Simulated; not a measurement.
`BCB(B)F` + `[SiH3][SiH2][SeH]` → `B[Se][SiH2][SiH3]` + `BB(C)F` at 298.15 K and 1 bar (ligand exchange at a B–C bond).

Computed with an electronic-structure code on PBE0-D4/def2-TZVP structures; ΔE is electronic, products minus reactants. CCSD(T)/CBS adds triple-zeta CCSD(T) − MP2 to the extrapolated MP2 energy (def2 sets, frozen cores). For Se outer-core shells are correlated without core-valence functions, which leaves a few kJ/mol of doubt a bond. Scalar relativity is left out up to krypton. Each species was taken in one conformer, which may not be the lowest.

| species | CCSD(T)/CBS energy (Eh) | H − E (kJ/mol) | S (J/(mol·K)) |
| --- | --- | --- | --- |
| `BCB(B)F` | -215.84147 | 215.8 | 346.0 |
| `[SiH3][SiH2][SeH]` | -2982.48284 | 151.5 | 349.1 |
| `B[Se][SiH2][SiH3]` | -3007.88916 | 192.0 | 379.2 |
| `BB(C)F` | -190.46407 | 182.1 | 316.4 |

H − E and S are ideal-gas, rigid-rotor, harmonic terms from PBE0-D4/def2-TZVP, for one conformer and one mirror image of each species. 1 Eh = 2625.50 kJ/mol, R = 8.31446 J/(mol·K).

Question: By hand: ΔE, ΔH, ΔS and ΔG.

Answer: ΔE = (-3007.88916) + (-190.46407) − (-215.84147) − (-2982.48284) = -0.02892 Eh = -75.9 kJ/mol. Δ(H − E) = 192.0 + 182.1 − 215.8 − 151.5 = 6.8, so ΔH = -69.1 kJ/mol. ΔS = 379.2 + 316.4 − 346.0 − 349.1 = 0.5 J/(mol·K). ΔG = -69.1 − 298.15 × (0.5)/1000 = -69.2 kJ/mol.

Question: By hand: the equilibrium constant, and the temperature at which ΔG would vanish if ΔH and ΔS stayed fixed.

Answer: log₁₀ K = −ΔG/(RT ln 10) = 12.1. ΔH and −TΔS have one sign here, so there is no such temperature.

The number of gas molecules stays the same, so ΔS is small and ΔH decides. A doubt of 5 kJ/mol in ΔE shifts log₁₀ K by 0.9 here. Other conformers and mirror images would add mixing entropy, several J/(mol·K) or more a flexible species. Modes under 60 cm⁻¹, often nearly free rotors, make the harmonic entropy too high. These are equilibria of isolated gas molecules and say nothing of rates. Largest T1 diagnostic: 0.014 (customary marks: 0.02 for closed shells, 0.045 for open ones).

ΔS is within the doubt of such terms, so its sign, and with it that verdict, could turn.

Wall times of runs on species here (9 to 11 atoms): PBE0-D4/def2-TZVP relaxation (4 runs), 14 to 91 s each; PBE0-D4/def2-TZVP vibrational analysis (4 runs), 75 s to 3.6 min each. They ran on 2 to 4 threads of various AMD EPYC, Arm Neoverse and Intel Xeon processors. The hosts were shared, so the times are rough. The program was a development build.
